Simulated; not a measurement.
The numbers below are computed, except where a source is named.
All-electron atom: At67+ in [Ar]. Level of theory: non-relativistic Kohn-Sham, r2SCAN, spin-polarised, spherical densities, point nucleus; meta-GGA in the generalised Kohn-Sham scheme; relativity is left out, which matters for an element this heavy (a radial shooting solver on a logarithmic mesh with Libxc functionals).

Unscreened Slater integrals over Kohn-Sham orbitals (hartree). They are taken over the spin-up orbitals.

\begin{tabular}{lr}
integral & value \\ \hline
F0(3p,3p) & 5.4570 \\
F2(3p,3p) & 2.7481 \\
F0(3p,3s) & 5.2791 \\
G1(3p,3s) & 3.3396 \\
F0(3p,2p) & 7.1785 \\
F2(3p,2p) & 1.8849 \\
G0(3p,2p) & 0.73200 \\
G2(3p,2p) & 0.82045 \\
F0(3p,2s) & 6.9145 \\
G1(3p,2s) & 0.60423 \\
F0(3s,3s) & 5.1367 \\
F0(3s,2p) & 6.7263 \\
G1(3s,2p) & 0.70593 \\
F0(3s,2s) & 6.5454 \\
G0(3s,2s) & 0.55983 \\
F0(2p,2p) & 14.568 \\
F2(2p,2p) & 7.0022 \\
F0(2p,2s) & 13.106 \\
G1(2p,2s) & 7.2524 \\
F0(2s,2s) & 12.209 \\
\end{tabular}

Run time: the calculation behind this took 0.1 s of wall time on one thread (processor not recorded).
